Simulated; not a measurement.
Ionisation ladder of americium, from Am22+ to Am43+. Each ion is in the ground configuration listed by NIST, and IE = E(next ion) - E(this ion). All-electron calculation, scalar-relativistic Kohn-Sham, exchange-only LDA, spin-polarised, spherical densities, point nucleus; open shells are filled with parallel spins first (spin-orbit coupling, left out, can overturn this in heavy ions). Program: a radial shooting solver on a logarithmic mesh with Libxc functionals.

[
 {"species": "Am22+", "configuration": "[Xe] 4f14 5d5", "E (hartree)": "-30194.4499", "IE, Delta-SCF (eV)": "579.92", "-e(HOMO) (eV)": "565.16", "HOMO": "5d up", "IE, NIST (eV)": "571", "kind": "theory", "error (eV)": "+8.9"},
 {"species": "Am23+", "configuration": "[Xe] 4f14 5d4", "E (hartree)": "-30173.1384", "IE, Delta-SCF (eV)": "610.40", "-e(HOMO) (eV)": "595.50", "HOMO": "5d up", "IE, NIST (eV)": "616", "kind": "theory", "error (eV)": "-5.6"},
 {"species": "Am24+", "configuration": "[Xe] 4f14 5d3", "E (hartree)": "-30150.7067", "IE, Delta-SCF (eV)": "641.18", "-e(HOMO) (eV)": "626.15", "HOMO": "5d up", "IE, NIST (eV)": "646", "kind": "theory", "error (eV)": "-4.8"},
 {"species": "Am25+", "configuration": "[Xe] 4f14 5d2", "E (hartree)": "-30127.1439", "IE, Delta-SCF (eV)": "672.21", "-e(HOMO) (eV)": "657.08", "HOMO": "5d up", "IE, NIST (eV)": "680", "kind": "theory", "error (eV)": "-7.8"},
 {"species": "Am26+", "configuration": "[Xe] 4f14 5d1", "E (hartree)": "-30102.4407", "IE, Delta-SCF (eV)": "703.43", "-e(HOMO) (eV)": "688.24", "HOMO": "5d up", "IE, NIST (eV)": "711", "kind": "theory", "error (eV)": "-7.6"},
 {"species": "Am27+", "configuration": "[Xe] 4f14", "E (hartree)": "-30076.5900", "IE, Delta-SCF (eV)": "876.35", "-e(HOMO) (eV)": "860.02", "HOMO": "5p", "IE, NIST (eV)": "870", "kind": "theory", "error (eV)": "+6.3"},
 {"species": "Am28+", "configuration": "[Kr] 4d10 4f14 5s2 5p5", "E (hartree)": "-30044.3848", "IE, Delta-SCF (eV)": "910.42", "-e(HOMO) (eV)": "894.13", "HOMO": "5p down", "IE, NIST (eV)": "900", "kind": "theory", "error (eV)": "+10.4"},
 {"species": "Am29+", "configuration": "[Kr] 4d10 4f14 5s2 5p4", "E (hartree)": "-30010.9276", "IE, Delta-SCF (eV)": "944.25", "-e(HOMO) (eV)": "928.16", "HOMO": "5p down", "IE, NIST (eV)": "940", "kind": "theory", "error (eV)": "+4.2"},
 {"species": "Am30+", "configuration": "[Kr] 4d10 4f14 5s2 5p3", "E (hartree)": "-29976.2271", "IE, Delta-SCF (eV)": "986.89", "-e(HOMO) (eV)": "970.10", "HOMO": "5p up", "IE, NIST (eV)": "980", "kind": "theory", "error (eV)": "+6.9"},
 {"species": "Am31+", "configuration": "[Kr] 4d10 4f14 5s2 5p2", "E (hartree)": "-29939.9596", "IE, Delta-SCF (eV)": "1022.0", "-e(HOMO) (eV)": "1005.3", "HOMO": "5p up", "IE, NIST (eV)": "1090", "kind": "theory", "error (eV)": "-68.0"},
 {"species": "Am32+", "configuration": "[Kr] 4d10 4f14 5s2 5p1", "E (hartree)": "-29902.4016", "IE, Delta-SCF (eV)": "1056.9", "-e(HOMO) (eV)": "1040.3", "HOMO": "5p up", "IE, NIST (eV)": "1130", "kind": "theory", "error (eV)": "-73.1"},
 {"species": "Am33+", "configuration": "[Kr] 4d10 4f14 5s2", "E (hartree)": "-29863.5619", "IE, Delta-SCF (eV)": "1237.3", "-e(HOMO) (eV)": "1219.4", "HOMO": "5s", "IE, NIST (eV)": "1240", "kind": "theory", "error (eV)": "-2.7"},
 {"species": "Am34+", "configuration": "[Kr] 4d10 4f14 5s1", "E (hartree)": "-29818.0923", "IE, Delta-SCF (eV)": "1278.9", "-e(HOMO) (eV)": "1260.8", "HOMO": "5s up", "IE, NIST (eV)": "1280", "kind": "theory", "error (eV)": "-1.1"},
 {"species": "Am35+", "configuration": "[Kr] 4d10 4f14", "E (hartree)": "-29771.0944", "IE, Delta-SCF (eV)": "1513.1", "-e(HOMO) (eV)": "1480.4", "HOMO": "4f", "IE, NIST (eV)": "1410", "kind": "theory", "error (eV)": "+103.1"},
 {"species": "Am36+", "configuration": "[Kr] 4d10 4f13", "E (hartree)": "-29715.4900", "IE, Delta-SCF (eV)": "1580.2", "-e(HOMO) (eV)": "1547.0", "HOMO": "4f down", "IE, NIST (eV)": "1490", "kind": "theory", "error (eV)": "+90.2"},
 {"species": "Am37+", "configuration": "[Kr] 4d10 4f12", "E (hartree)": "-29657.4181", "IE, Delta-SCF (eV)": "1648.4", "-e(HOMO) (eV)": "1614.7", "HOMO": "4f down", "IE, NIST (eV)": "1570", "kind": "theory", "error (eV)": "+78.4"},
 {"species": "Am38+", "configuration": "[Kr] 4d10 4f11", "E (hartree)": "-29596.8423", "IE, Delta-SCF (eV)": "1717.5", "-e(HOMO) (eV)": "1683.4", "HOMO": "4f down", "IE, NIST (eV)": "1650", "kind": "theory", "error (eV)": "+67.5"},
 {"species": "Am39+", "configuration": "[Kr] 4d10 4f10", "E (hartree)": "-29533.7269", "IE, Delta-SCF (eV)": "1787.5", "-e(HOMO) (eV)": "1753.0", "HOMO": "4f down", "IE, NIST (eV)": "1730", "kind": "theory", "error (eV)": "+57.5"},
 {"species": "Am40+", "configuration": "[Kr] 4d10 4f9", "E (hartree)": "-29468.0370", "IE, Delta-SCF (eV)": "1858.5", "-e(HOMO) (eV)": "1823.5", "HOMO": "4f down", "IE, NIST (eV)": "1820", "kind": "theory", "error (eV)": "+38.5"},
 {"species": "Am41+", "configuration": "[Kr] 4d10 4f8", "E (hartree)": "-29399.7386", "IE, Delta-SCF (eV)": "1930.4", "-e(HOMO) (eV)": "1895.0", "HOMO": "4f down", "IE, NIST (eV)": "1900", "kind": "theory", "error (eV)": "+30.4"},
 {"species": "Am42+", "configuration": "[Kr] 4d10 4f7", "E (hartree)": "-29328.7986", "IE, Delta-SCF (eV)": "2021.2", "-e(HOMO) (eV)": "1984.8", "HOMO": "4f up", "IE, NIST (eV)": "1980", "kind": "theory", "error (eV)": "+41.2"},
 {"species": "Am43+", "configuration": "[Kr] 4d10 4f6", "E (hartree)": "-29254.5212", "IE, Delta-SCF (eV)": "2096.0", "-e(HOMO) (eV)": "2059.2", "HOMO": "4f up", "IE, NIST (eV)": "2070", "kind": "theory", "error (eV)": "+26.0"}
]

Reference values: NIST Atomic Spectra Database (exp. = measured, semi-emp. = semi-empirical, theory = theoretical value adopted there). The ionisation energy per charge of the ion left behind rises most, in proportion, at Am27+ ([Xe] 4f14), from 26.053 to 31.298 eV. Open shells are spherical and high-spin; term and fine-structure splittings are not resolved. Spin-orbit splitting is averaged out at the scalar-relativistic level.

Timing: 23 timed runs behind this took 0.22 to 0.3 s of wall time each (median 0.25 s), on one thread (processor not recorded).
